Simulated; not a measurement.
Consider the formal exchange of groups at the Se–C bond: `CSC(F)[SeH]` + `CC1CO1` → `[SeH]C1CO1` + `CSC(C)F`.

Isolated molecules relaxed with PBE0-D4/def2-TZVP; ΔE leaves out vibrations. CBS: MP2 limit from def2 TZ/QZ plus the TZ coupled-cluster correction, frozen cores. For Se outer-core shells are correlated without core-valence functions, which leaves a few kJ/mol of doubt a bond. Scalar relativity is left out up to krypton. One conformer a species, not always the lowest.

`CSC(F)[SeH]`:

```xyz
10

C     0.612   -0.097    1.541
S    -0.924   -0.714    0.845
C    -0.574   -0.394   -0.893
F    -1.412   -1.172   -1.638
Se   -0.836    1.501   -1.292
H     1.467   -0.672    1.180
H     0.747    0.961    1.315
H     0.532   -0.225    2.621
H     0.457   -0.665   -1.131
H    -0.068    1.476   -2.548
```

`CC1CO1`:

```xyz
10

C     0.533   -0.942   -0.623
C    -0.472    0.093   -0.230
C    -0.295    0.944    0.942
O    -0.077    1.450   -0.365
H     1.522   -0.676   -0.246
H     0.255   -1.919   -0.220
H     0.592   -1.029   -1.710
H    -1.495   -0.093   -0.557
H     0.599    0.825    1.550
H    -1.162    1.347    1.459
```

`[SeH]C1CO1`:

Cartesian coordinates in Å:
```
Se -1.640 1.105 -0.124
C 0.105 0.306 -0.410
C 0.733 -0.523 0.612
O 1.109 0.836 0.410
H -2.350 0.066 -0.883
H 0.371 0.184 -1.457
H 1.485 -1.253 0.323
H 0.188 -0.721 1.530
```

`CSC(C)F`:

```xyz
12

C    -0.002   -1.455    1.090
S     0.384    0.251    1.512
C    -0.222    1.127    0.067
C     0.309    0.649   -1.259
F    -1.610    1.091    0.015
H    -1.050   -1.551    0.804
H     0.645   -1.843    0.304
H     0.165   -2.035    1.998
H     0.066    2.166    0.255
H     0.007   -0.381   -1.452
H     1.398    0.707   -1.272
H    -0.090    1.275   -2.060
```

```tsv
species	MP2/CBS(def2) energy (Eh)
`CSC(F)[SeH]`	-2977.28138
`CC1CO1`	-192.83443
`[SeH]C1CO1`	-2554.26888
`CSC(C)F`	-615.84843
```

**Question.** Work out ΔE.

**Answer.** ΔE = (-2554.26888) + (-615.84843) − (-2977.28138) − (-192.83443) = -0.00150 Eh = -3.9 kJ/mol. CCSD(T)/CBS gives -5.0 kJ/mol.

Largest T1 diagnostic among the species: 0.011.

Wall-clock times of runs on species here (8 to 12 atoms): PBE0-D4/def2-TZVP relaxation (4 runs), 16 to 32 s each; PBE0-D4/def2-TZVP vibrational analysis (3 runs), 60 s to 3.2 min each. They ran on 2 to 4 threads of various AMD EPYC, Arm Neoverse and Intel Xeon processors (where recorded). Some hosts were shared, so the times are rough. The program was a development build.
